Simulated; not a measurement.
**Nudged elastic band run: C4H7Sb**

Input:

```yaml
crystal:
  periodic: [false, false, false]
  atoms:
    - { symbol: C, position_ang: [-0.88705, 2.040297, 1.423587] }
    - { symbol: C, position_ang: [-0.8582, 0.799628, 0.917109] }
    - { symbol: C, position_ang: [0.171326, 0.316278, 0.009165] }
    - { symbol: C, position_ang: [0.208195, -0.926336, -0.503573] }
    - { symbol: Sb, position_ang: [1.768808, -1.544773, -1.83761] }
    - { symbol: H, position_ang: [-1.680019, 2.362726, 2.102283] }
    - { symbol: H, position_ang: [-0.114338, 2.773731, 1.172083] }
    - { symbol: H, position_ang: [-1.64702, 0.087329, 1.186868] }
    - { symbol: H, position_ang: [0.954063, 1.041546, -0.254002] }
    - { symbol: H, position_ang: [-0.579611, -1.640187, -0.233945] }
    - { symbol: H, position_ang: [2.048172, -3.034379, -1.022771] }
    - { symbol: H, position_ang: [0.692575, -2.330959, -2.925296] }
basis:
  gaussian: { orbitals: def2-SVP }
hamiltonian:
  xc: pbe0
  dispersion: d4
neb:
  order_check: false
  images: 5
  f_tol: 0.03
  max_iterations: 60
  final_atoms:
    - { symbol: C, position_ang: [-1.06454404, 1.67059301, 1.84045383] }
    - { symbol: C, position_ang: [-1.89938917, 1.08579863, 0.98365806] }
    - { symbol: C, position_ang: [0.9927257, 0.26777518, -1.00195501] }
    - { symbol: C, position_ang: [1.38413608, -0.79410709, -1.44975372] }
    - { symbol: Sb, position_ang: [2.08444637, -2.50681299, -2.43192463] }
    - { symbol: H, position_ang: [-0.11947059, 1.20075378, 2.12888363] }
    - { symbol: H, position_ang: [-1.29117447, 2.640174, 2.29431598] }
    - { symbol: H, position_ang: [-1.66903373, 0.11631362, 0.53127917] }
    - { symbol: H, position_ang: [0.62622141, 1.18909177, -0.58262704] }
    - { symbol: H, position_ang: [-2.84662012, 1.55157824, 0.69694804] }
    - { symbol: H, position_ang: [3.08056304, -2.98699487, -1.11844742] }
    - { symbol: H, position_ang: [0.79904053, -3.48926227, -1.85693289] }
  initial_path:
    images:
      - { positions_ang: [[-0.88705, 2.040297, 1.423587], [-0.8582, 0.799628, 0.917109], [0.171326, 0.316278, 0.009165], [0.208195, -0.926336, -0.503573], [1.768808, -1.544773, -1.83761], [-1.680019, 2.362726, 2.102283], [-0.114338, 2.773731, 1.172083], [-1.64702, 0.087329, 1.186868], [0.954063, 1.041546, -0.254002], [-0.579611, -1.640187, -0.233945], [2.048172, -3.034379, -1.022771], [0.692575, -2.330959, -2.925296]] }
      - { positions_ang: [[-0.83163525, 1.93487027, 1.45295195], [-0.88231309, 0.74881198, 0.87669599], [0.1413746, 0.27246127, -0.04246763], [0.14909693, -0.92465975, -0.61566821], [1.67522448, -1.56247554, -1.95687784], [-1.63651451, 2.27805083, 2.12720307], [-0.02489755, 2.63900774, 1.25257362], [-1.69871499, 0.09042625, 1.09394633], [0.9795774, 0.95257376, -0.23836726], [-0.71586789, -1.15815938, -0.25058223], [2.20190034, -2.71258329, -0.95316773], [0.71967054, -2.61342315, -2.71234205]] }
      - { positions_ang: [[-0.7762205, 1.82944355, 1.4823169], [-0.90642618, 0.69799597, 0.83628297], [0.1114232, 0.22864454, -0.09410027], [0.08999885, -0.92298349, -0.72776342], [1.58164095, -1.58017809, -2.07614568], [-1.59301003, 2.19337565, 2.15212314], [0.06454291, 2.50428449, 1.33306423], [-1.75040998, 0.0935235, 1.00102466], [1.0050918, 0.86360152, -0.22273252], [-0.85212478, -0.67613175, -0.26721946], [2.35562867, -2.39078758, -0.88356447], [0.74676608, -2.8958873, -2.4993881]] }
      - { positions_ang: [[-0.72080574, 1.72401682, 1.51168185], [-0.93053928, 0.64717995, 0.79586996], [0.0814718, 0.18482781, -0.1457329], [0.03090078, -0.92130724, -0.83985862], [1.48805743, -1.59788063, -2.19541351], [-1.54950554, 2.10870048, 2.17704321], [0.15398336, 2.36956123, 1.41355485], [-1.80210496, 0.09662075, 0.90810299], [1.0306062, 0.77462928, -0.20709779], [-0.98838167, -0.19410413, -0.28385669], [2.50935701, -2.06899187, -0.8139612], [0.77386161, -3.17835145, -2.28643415]] }
      - { positions_ang: [[-0.83538518, 1.70620888, 1.62127251], [-1.25348924, 0.79338618, 0.85846599], [0.3852231, 0.21247693, -0.43114027], [0.48197922, -0.87890719, -1.04315699], [1.68685374, -1.90085809, -2.27425055], [-1.07282722, 1.80605158, 2.16099002], [-0.32773591, 2.45976549, 1.7071419], [-1.75774789, 0.10318504, 0.78249505], [0.89581127, 0.91278344, -0.33227421], [-1.60779448, 0.38779, 0.04307822], [2.69975902, -2.37499287, -0.91545661], [0.78225458, -3.28198839, -2.14326706]] }
      - { positions_ang: [[-0.94996461, 1.68840095, 1.73086317], [-1.57643921, 0.9395924, 0.92106203], [0.6889744, 0.24012606, -0.71654764], [0.93305765, -0.83650714, -1.24645535], [1.88565005, -2.20383554, -2.35308759], [-0.59614891, 1.50340268, 2.14493682], [-0.80945519, 2.54996974, 2.00072894], [-1.71339081, 0.10974933, 0.65688711], [0.76101634, 1.05093761, -0.45745062], [-2.2272073, 0.96968412, 0.37001313], [2.89016103, -2.68099387, -1.01695201], [0.79064756, -3.38562533, -2.00009997]] }
      - { positions_ang: [[-1.06454404, 1.67059301, 1.84045383], [-1.89938917, 1.08579863, 0.98365806], [0.9927257, 0.26777518, -1.00195501], [1.38413608, -0.79410709, -1.44975372], [2.08444637, -2.50681299, -2.43192463], [-0.11947059, 1.20075378, 2.12888363], [-1.29117447, 2.640174, 2.29431598], [-1.66903373, 0.11631362, 0.53127917], [0.62622141, 1.18909177, -0.58262704], [-2.84662012, 1.55157824, 0.69694804], [3.08056304, -2.98699487, -1.11844742], [0.79904053, -3.48926227, -1.85693289]] }
```

Run as:

```bash
$ dft run input.yaml --threads 2 --pin off --max-ram 3072MiB --backend cpu --events-out ev --progress --plain --runs-dir out
```

Output, in part (warnings, iteration lines):

```
NEB end point (image 0): max|allowed force component| = 1.415e-2 eV/Å (the criterion of neb.relax_end_points is 1.000e-2)
NEB end point (image 6): max|allowed force component| = 2.043e-2 eV/Å (the criterion of neb.relax_end_points is 1.000e-2)
NEB iter   1: max|band force component| = 8.255e1 eV/Å  barrier→ = 26.2521 eV  barrier← = 24.1370 eV  Δτ_max = 0.1995 Å  (197 SCF iters)
NEB iter   2: max|band force component| = 2.474e1 eV/Å  barrier→ = 10.7284 eV  barrier← = 8.6133 eV  Δτ_max = 0.2000 Å  (166 SCF iters)
NEB iter   3: max|band force component| = 1.469e1 eV/Å  barrier→ = 6.1818 eV  barrier← = 4.0667 eV  Δτ_max = 0.2000 Å  (155 SCF iters)
NEB iter   4: max|band force component| = 5.423e0 eV/Å  barrier→ = 6.2624 eV  barrier← = 4.1473 eV  Δτ_max = 0.2000 Å  (160 SCF iters)
NEB iter   5: max|band force component| = 3.493e0 eV/Å  barrier→ = 5.9830 eV  barrier← = 3.8679 eV  Δτ_max = 0.2000 Å  (163 SCF iters)
NEB iter   6: max|band force component| = 2.832e0 eV/Å  barrier→ = 4.8893 eV  barrier← = 2.7742 eV  Δτ_max = 0.1038 Å  (163 SCF iters)
NEB iter   7: max|band force component| = 2.142e0 eV/Å  barrier→ = 4.3155 eV  barrier← = 2.2004 eV  Δτ_max = 0.1020 Å  (159 SCF iters)
NEB iter   8: max|band force component| = 2.089e0 eV/Å  barrier→ = 3.7419 eV  barrier← = 1.6267 eV  Δτ_max = 0.1004 Å  (156 SCF iters)
NEB iter   9: max|band force component| = 1.672e0 eV/Å  barrier→ = 3.2907 eV  barrier← = 1.1756 eV  Δτ_max = 0.1017 Å  (157 SCF iters)
NEB iter  10: max|band force component| = 1.072e0 eV/Å  barrier→ = 3.0789 eV  barrier← = 0.9638 eV  Δτ_max = 0.1962 Å  (154 SCF iters)
NEB iter  11: max|band force component| = 5.573e-1 eV/Å  barrier→ = 2.7653 eV  barrier← = 0.6502 eV  Δτ_max = 0.2000 Å  (152 SCF iters)
NEB iter  12: max|band force component| = 1.012e0 eV/Å  barrier→ = 2.6535 eV  barrier← = 0.5384 eV  Δτ_max = 0.1002 Å  (153 SCF iters)
NEB iter  13: max|band force component| = 7.477e-1 eV/Å  barrier→ = 2.5410 eV  barrier← = 0.4259 eV  CI = image 3  Δτ_max = 0.0996 Å  (155 SCF iters)
NEB iter  14: max|band force component| = 6.311e-1 eV/Å  barrier→ = 2.6637 eV  barrier← = 0.5486 eV  CI = image 3  Δτ_max = 0.1987 Å  (159 SCF iters)
NEB iter  15: max|band force component| = 9.625e-1 eV/Å  barrier→ = 2.9016 eV  barrier← = 0.7865 eV  CI = image 3  Δτ_max = 0.1001 Å  (155 SCF iters)
NEB iter  16: max|band force component| = 1.155e0 eV/Å  barrier→ = 3.0271 eV  barrier← = 0.9120 eV  CI = image 3  Δτ_max = 0.1013 Å  (158 SCF iters)
NEB iter  17: max|band force component| = 1.953e0 eV/Å  barrier→ = 3.0616 eV  barrier← = 0.9464 eV  CI = image 3  Δτ_max = 0.0502 Å  (157 SCF iters)
NEB iter  18: max|band force component| = 1.320e0 eV/Å  barrier→ = 3.0919 eV  barrier← = 0.9768 eV  CI = image 3  Δτ_max = 0.1000 Å  (153 SCF iters)
NEB iter  19: max|band force component| = 1.454e0 eV/Å  barrier→ = 3.1241 eV  barrier← = 1.0090 eV  CI = image 3  Δτ_max = 0.2000 Å  (156 SCF iters)
NEB iter  20: max|band force component| = 1.345e0 eV/Å  barrier→ = 3.1214 eV  barrier← = 1.0063 eV  CI = image 3  Δτ_max = 0.2000 Å  (152 SCF iters)
NEB iter  21: max|band force component| = 3.112e0 eV/Å  barrier→ = 3.2466 eV  barrier← = 1.1315 eV  CI = image 3  Δτ_max = 0.1003 Å  (154 SCF iters)
NEB iter  22: max|band force component| = 2.241e0 eV/Å  barrier→ = 3.7936 eV  barrier← = 1.6785 eV  CI = image 3  Δτ_max = 0.1945 Å  (157 SCF iters)
NEB iter  23: max|band force component| = 2.013e0 eV/Å  barrier→ = 3.7753 eV  barrier← = 1.6602 eV  CI = image 3  Δτ_max = 0.1941 Å  (155 SCF iters)
NEB iter  24: max|band force component| = 1.943e0 eV/Å  barrier→ = 3.8763 eV  barrier← = 1.7612 eV  CI = image 3  Δτ_max = 0.1984 Å  (155 SCF iters)
NEB iter  25: max|band force component| = 1.665e0 eV/Å  barrier→ = 3.9395 eV  barrier← = 1.8243 eV  CI = image 3  Δτ_max = 0.2000 Å  (155 SCF iters)
NEB iter  26: max|band force component| = 1.723e0 eV/Å  barrier→ = 4.0304 eV  barrier← = 1.9153 eV  CI = image 3  Δτ_max = 0.2000 Å  (151 SCF iters)
NEB iter  27: max|band force component| = 1.951e0 eV/Å  barrier→ = 4.1722 eV  barrier← = 2.0571 eV  CI = image 3  Δτ_max = 0.2000 Å  (151 SCF iters)
NEB iter  28: max|band force component| = 2.172e0 eV/Å  barrier→ = 4.1979 eV  barrier← = 2.0828 eV  CI = image 3  Δτ_max = 0.2000 Å  (151 SCF iters)
NEB iter  29: max|band force component| = 2.257e0 eV/Å  barrier→ = 4.1715 eV  barrier← = 2.0564 eV  CI = image 3  Δτ_max = 0.1998 Å  (154 SCF iters)
NEB iter  30: max|band force component| = 2.021e0 eV/Å  barrier→ = 4.2005 eV  barrier← = 2.0854 eV  CI = image 3  Δτ_max = 0.2000 Å  (152 SCF iters)
NEB iter  31: max|band force component| = 3.382e0 eV/Å  barrier→ = 4.0993 eV  barrier← = 1.9842 eV  CI = image 3  Δτ_max = 0.1012 Å  (163 SCF iters)
NEB iter  32: max|band force component| = 1.433e0 eV/Å  barrier→ = 4.0562 eV  barrier← = 1.9411 eV  CI = image 3  Δτ_max = 0.1999 Å  (157 SCF iters)
NEB iter  33: max|band force component| = 1.716e0 eV/Å  barrier→ = 3.9546 eV  barrier← = 1.8395 eV  CI = image 3  Δτ_max = 0.1018 Å  (154 SCF iters)
NEB iter  34: max|band force component| = 1.649e0 eV/Å  barrier→ = 3.9110 eV  barrier← = 1.7959 eV  CI = image 3  Δτ_max = 0.2000 Å  (154 SCF iters)
NEB iter  35: max|band force component| = 1.716e0 eV/Å  barrier→ = 3.7734 eV  barrier← = 1.6583 eV  CI = image 3  Δτ_max = 0.2000 Å  (153 SCF iters)
NEB iter  36: max|band force component| = 1.719e0 eV/Å  barrier→ = 3.7291 eV  barrier← = 1.6140 eV  CI = image 3  Δτ_max = 0.1995 Å  (150 SCF iters)
NEB iter  37: max|band force component| = 1.783e0 eV/Å  barrier→ = 3.6842 eV  barrier← = 1.5691 eV  CI = image 3  Δτ_max = 0.2000 Å  (160 SCF iters)
NEB iter  38: max|band force component| = 1.835e0 eV/Å  barrier→ = 3.7040 eV  barrier← = 1.5889 eV  CI = image 3  Δτ_max = 0.2000 Å  (151 SCF iters)
NEB iter  39: max|band force component| = 1.856e0 eV/Å  barrier→ = 3.7398 eV  barrier← = 1.6247 eV  CI = image 3  Δτ_max = 0.1991 Å  (154 SCF iters)
NEB iter  40: max|band force component| = 1.873e0 eV/Å  barrier→ = 3.7876 eV  barrier← = 1.6725 eV  CI = image 3  Δτ_max = 0.1995 Å  (160 SCF iters)
NEB iter  41: max|band force component| = 1.838e0 eV/Å  barrier→ = 3.9096 eV  barrier← = 1.7945 eV  CI = image 3  Δτ_max = 0.2000 Å  (155 SCF iters)
NEB iter  42: max|band force component| = 2.104e0 eV/Å  barrier→ = 4.0382 eV  barrier← = 1.9231 eV  CI = image 3  Δτ_max = 0.2000 Å  (155 SCF iters)
NEB iter  43: max|band force component| = 2.039e0 eV/Å  barrier→ = 4.0477 eV  barrier← = 1.9326 eV  CI = image 3  Δτ_max = 0.2000 Å  (153 SCF iters)
NEB iter  44: max|band force component| = 1.800e0 eV/Å  barrier→ = 4.0290 eV  barrier← = 1.9139 eV  CI = image 3  Δτ_max = 0.2000 Å  (156 SCF iters)
NEB iter  45: max|band force component| = 1.727e0 eV/Å  barrier→ = 4.0420 eV  barrier← = 1.9268 eV  CI = image 3  Δτ_max = 0.1005 Å  (149 SCF iters)
NEB iter  46: max|band force component| = 1.786e0 eV/Å  barrier→ = 4.0816 eV  barrier← = 1.9665 eV  CI = image 3  Δτ_max = 0.2000 Å  (148 SCF iters)
NEB iter  47: max|band force component| = 1.821e0 eV/Å  barrier→ = 4.1408 eV  barrier← = 2.0257 eV  CI = image 3  Δτ_max = 0.1988 Å  (149 SCF iters)
NEB iter  48: max|band force component| = 2.383e0 eV/Å  barrier→ = 4.3141 eV  barrier← = 2.1989 eV  CI = image 3  Δτ_max = 0.0997 Å  (154 SCF iters)
NEB iter  49: max|band force component| = 2.586e0 eV/Å  barrier→ = 4.3627 eV  barrier← = 2.2475 eV  CI = image 3  Δτ_max = 0.0996 Å  (149 SCF iters)
NEB iter  50: max|band force component| = 2.781e0 eV/Å  barrier→ = 4.4301 eV  barrier← = 2.3150 eV  CI = image 3  Δτ_max = 0.2000 Å  (150 SCF iters)
NEB iter  51: max|band force component| = 3.137e0 eV/Å  barrier→ = 4.5206 eV  barrier← = 2.4055 eV  CI = image 3  Δτ_max = 0.1994 Å  (148 SCF iters)
NEB iter  52: max|band force component| = 3.309e0 eV/Å  barrier→ = 4.5403 eV  barrier← = 2.4252 eV  CI = image 3  Δτ_max = 0.2000 Å  (154 SCF iters)
NEB iter  53: max|band force component| = 2.626e0 eV/Å  barrier→ = 4.3062 eV  barrier← = 2.1910 eV  CI = image 3  Δτ_max = 0.2000 Å  (146 SCF iters)
NEB iter  54: max|band force component| = 1.549e0 eV/Å  barrier→ = 4.1531 eV  barrier← = 2.0380 eV  CI = image 3  Δτ_max = 0.1956 Å  (146 SCF iters)
NEB iter  55: max|band force component| = 1.353e0 eV/Å  barrier→ = 4.0660 eV  barrier← = 1.9509 eV  CI = image 3  Δτ_max = 0.1988 Å  (152 SCF iters)
NEB iter  56: max|band force component| = 1.181e0 eV/Å  barrier→ = 4.0438 eV  barrier← = 1.9287 eV  CI = image 3  Δτ_max = 0.1980 Å  (154 SCF iters)
NEB iter  57: max|band force component| = 1.328e0 eV/Å  barrier→ = 4.0712 eV  barrier← = 1.9561 eV  CI = image 3  Δτ_max = 0.2000 Å  (152 SCF iters)
NEB iter  58: max|band force component| = 4.934e-1 eV/Å  barrier→ = 3.9974 eV  barrier← = 1.8823 eV  CI = image 3  Δτ_max = 0.1007 Å  (151 SCF iters)
NEB iter  59: max|band force component| = 3.606e-1 eV/Å  barrier→ = 3.9714 eV  barrier← = 1.8563 eV  CI = image 3  Δτ_max = 0.2000 Å  (152 SCF iters)
NEB iter  60: max|band force component| = 5.193e-1 eV/Å  barrier→ = 3.9826 eV  barrier← = 1.8674 eV  CI = image 3  Δτ_max = 0.1006 Å  (150 SCF iters)
Error: NEB band did not converge after 60 iterations: max|band force component| = 5.19e-1 eV/Å (threshold 3.0e-2); raise `neb.max_iterations` in a new run, which can start from the last band evaluated (`neb.initial_path`, with `crystal.atoms` and `neb.final_atoms` set to its first and last images), …
```

The run ended unconverged. The band didn't meet its force threshold, so its energies are provisional: the largest band force was still 0.52 eV/Å, and over the last iterations the top moved between 3.97 and 4.00 eV. Neighbouring images lie up to 4.4 Å apart, so the band is torn or far too coarse. The orbitals stay closed-shell, which can raise the energy where a bond breaks towards radicals; this wasn't checked here.

Final band (atoms are numbered from 1 in the order of the input):

```csv
image,path coordinate (Å),energy (kcal/mol),C2–C3 (Å),C4–H10 (Å),C2–H10 (Å)
0,0.00,0.0,1.46,1.10,2.71
1,4.18,2.3,1.46,1.10,2.65
2,8.36,22.3,1.52,1.09,2.19
3,12.54,91.8,3.78,3.17,1.10
4,16.91,49.3,3.93,2.85,1.09
5,21.28,49.0,3.56,3.41,1.09
6,25.64,48.8,3.60,5.29,1.09
```

Run time: 18 min on 2 threads of Arm Neoverse V1 (shared host), peak memory 0.3 GiB.
